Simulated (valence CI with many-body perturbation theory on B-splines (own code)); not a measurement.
# From CI to CI+MBPT in Mc66+

Calculated by configuration interaction combined with many-body perturbation theory (CI+MBPT): three valence electrons over a frozen Dirac-Fock core [Kr] 4d10, a basis of 8 s, 8 p, 9 d, 9 f, 6 g, 3 h, 2 i functions for each j, with the one-electron correlation potential Σ1, the two-electron term Σ2, the three-electron term Σ3, Breit, model QED; selected CI, second order for the rest, scaled by the run's own slope (own B-spline code, finite nucleus).

No measured spectrum was set against this ion. As an estimate, large intervals hold to a few tenths of a per cent, small ones and those within an open d or f shell to about a per cent. Core correlation moves these levels by up to 13000 cm⁻¹, and in measured spectra 5 to 20 % of such shifts remained as error; rates that hang on mixing are uncertain with them. Only levels of the ground parity were solved; by the run's estimate the other parity begins above the list, which can be wrong where configurations are misplaced. The start configuration was taken from a lighter ion of the sequence.

Each rung adds one term. CI alone is the Dirac-Coulomb CI over the frozen core; QED comes last and gives the full result, which names the levels. Energies are above (4f5/2^3) J=9/2 on the same rung, in cm⁻¹.

Levels are named by their leading jj configuration (3d3/2^4 stands for four electrons in 3d with j = 3/2), which in mixed levels can hold well under half, so a name can repeat and another be missing. Letters in brackets count levels of one name in rising energy.

```tsv
Level	CI alone	Σ1	Σ2	Σ3	Breit	QED	Full
(4f5/2^3) J=3/2	85072	+74	-5281	+700	+5812	+11	86388
(4f5/2^3) J=5/2	142640	+138	-5932	+324	+6440	+31	143641
(4f5/2^2 4f7/2) J=11/2 [a]	401904	+2098	+2997	+144	-11639	+1448	396952
(4f5/2^2 4f7/2) J=9/2 [a]	444179	+2121	+1445	-170	-10034	+1441	438982
(4f5/2^2 4f7/2) J=13/2	484644	+2187	+1030	+176	-17025	+1469	472482
(4f5/2^2 4f7/2) J=5/2 [a]	477437	+2161	-1286	+238	-5450	+1454	474555
(4f5/2^2 4f7/2) J=7/2 [a]	482884	+2166	-148	-197	-8393	+1454	477766
(4f5/2^2 4f7/2) J=3/2 [a]	478977	+2164	-1375	+1147	-4295	+1456	478074
(4f5/2^2 4f7/2) J=15/2	527622	+2217	-991	+242	-20547	+1468	510011
(4f5/2^2 4f7/2) J=7/2 [b]	524654	+2221	-2907	+226	-5127	+1475	520542
(4f5/2^2 4f7/2) J=5/2 [b]	545112	+2210	-4922	+731	-3348	+1452	541236
(4f5/2^2 4f7/2) J=1/2	546821	+2221	-5002	+1193	-4797	+1458	541894
(4f5/2^2 4f7/2) J=3/2 [b]	546919	+2211	-4695	+960	-4252	+1453	542597
(4f5/2^2 4f7/2) J=11/2 [b]	556561	+2231	-3640	+902	-13241	+1463	544276
(4f5/2^2 4f7/2) J=9/2 [b]	595209	+2310	-5876	+289	-10849	+1501	582583
(4f5/2^2 4f7/2) J=7/2 [c]	729897	+2477	-10225	+593	-4803	+1558	719496
(4f5/2 4f7/2^2) J=13/2 [a]	836060	+4200	+5089	+169	-23708	+2881	824691
(4f5/2 4f7/2^2) J=9/2 [a]	881246	+4251	+3160	-257	-19635	+2896	871662
(4f5/2 4f7/2^2) J=15/2	901235	+4288	+3077	+266	-28872	+2913	882908
(4f5/2 4f7/2^2) J=11/2 [a]	896346	+4264	+3292	-386	-22401	+2897	884011
(4f5/2 4f7/2^2) J=7/2 [a]	895983	+4266	+2129	-269	-17155	+2899	887852
(4f5/2 4f7/2^2) J=3/2 [a]	905540	+4275	+1350	+1097	-14660	+2900	900502
(4f5/2 4f7/2^2) J=9/2 [b]	936693	+4287	-850	+464	-17184	+2892	926302
(4f5/2 4f7/2^2) J=5/2 [a]	934427	+4308	+1045	+553	-16505	+2909	926737
(4f5/2 4f7/2^2) J=1/2	955102	+4321	-1053	+1705	-14639	+2906	948343
(4f5/2 4f7/2^2) J=11/2 [b]	965470	+4346	-137	+438	-23401	+2921	949638
(4f5/2 4f7/2^2) J=13/2 [b]	970418	+4328	+351	+1130	-26733	+2905	952400
(4f5/2 4f7/2^2) J=17/2	987551	+4347	-446	+426	-33395	+2909	961392
(4f5/2 4f7/2^2) J=3/2 [b]	983475	+4349	-3518	+937	-14629	+2911	973524
(4f5/2 4f7/2^2) J=5/2 [b]	996024	+4350	-2505	+118	-13426	+2902	987463
(4f5/2 4f7/2^2) J=7/2 [b]	1013750	+4293	-5388	+484	-14117	+2853	1001880
```

The middle columns are the shifts that each term adds.

Question: How does the ionisation energy move along the ladder, and which term matters most?

Answer: CI alone 4519.8, + Σ1 4523.9, + Σ2 4532.0, + Σ3 4532.0, + Breit 4529.3, + QED 4529.8 eV. The largest step is Σ2, 8.0 eV.

Timing: the calculation behind this took 78 s on one thread of Intel Xeon at 2.3 GHz. The host was shared with other jobs.
